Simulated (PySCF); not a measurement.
**Ionisation energy of At²⁺ by level of theory**

At²⁺ [Xe] 4f14 5d10 6s2 6p3 (4S) → At³⁺ [Xe] 4f14 5d10 6s2 6p2 (3P), as a difference of total energies. Calculation: PySCF 2.14, in aug-cc-pwCVTZ-DK3 with one added diffuse shell each of s, d, f type (12s10p9d6f1g, 138 functions); the spin-free X2C one-electron Hamiltonian (Gaussian nucleus). The calculations carry no spin-orbit coupling.

```csv
method,ionisation energy (eV),difference from reference (eV)
UHF,28.230,+1.650
M06,28.196,+1.616
BP86,28.737,+2.157
```

Reference: 26.58 ± 0.05 eV (semi-empirical (NIST evaluation); NIST Atomic Spectra Database, ionization energies).

Spin-orbit coupling is strong in these open shells (close to jj coupling). The scalar numbers leave it out and a first-order estimate fails, so it can dominate the gap to the real levels.
